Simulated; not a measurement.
Calculated with an electronic-structure code (gas phase, PBE0-D4/def2-TZVP geometries, no zero-point term in ΔE). CCSD(T)/CBS adds triple-zeta CCSD(T) − MP2 to the extrapolated MP2 energy (def2 sets, frozen cores). This one scheme is used for every species. DFT in def2-TZVPP. For Br outer-core shells are correlated without core-valence functions, which leaves a few kJ/mol of doubt a bond. Scalar relativity is left out up to krypton. Each species was taken in one conformer, which may not be the lowest.

Consider the formal exchange of groups at a C–C bond: `CCCCCCCBr` + `BO` → `CCCBO` + `CCCCBr`.

CCSD(T)/CBS gives -10.3 kcal/mol.

**Question.** Another level gave -9.6 kcal/mol. Which?
A. PBE0-D4/def2-TZVPP
B. r2SCAN/def2-TZVPP
C. ωB97X-V/def2-TZVPP
D. MP2/def2-TZVPP

**Answer.** D. MP2/def2-TZVPP -9.6, PBE0-D4 -11.7, r2SCAN -12.9, ωB97X-V -10.6 kcal/mol.

Largest T1 diagnostic among the species: 0.014.

In def2-TZVPP, CCSD(T) changes the Hartree–Fock value by +1.6 kcal/mol (the triples alone add +0.3 kcal/mol) and MP2 changes it by +2.0 kcal/mol. The D4 term adds +2.0 kcal/mol with B3LYP and +1.3 kcal/mol with PBE0; it sums over pairs of atoms, weighted by their polarisabilities, and B3LYP, whose exchange is more repulsive, gets the larger term.

B3LYP here is the variant with VWN-RPA as its local correlation; programs differ in this.

CCSD(T)/CBS has its own doubt, a few kJ/mol and more with outer-core shells, so smaller differences from it don't rank the levels.

Wall times of runs on species here (5 to 23 atoms): PBE0-D4/def2-TZVPP single point (4 runs), 0.65 to 11 s each on 2 to 4 threads, plus one NVIDIA H100 GPU for 2 of the runs; PBE0-D4/def2-TZVP vibrational analysis (2 runs), 13 s to 2.3 min each on 2 threads, plus one NVIDIA H100 GPU for one of the runs. They ran on AMD EPYC 7R13 or Arm Neoverse V1 (where recorded). Some hosts and some GPUs were shared, so the times are rough. The program was a development build.
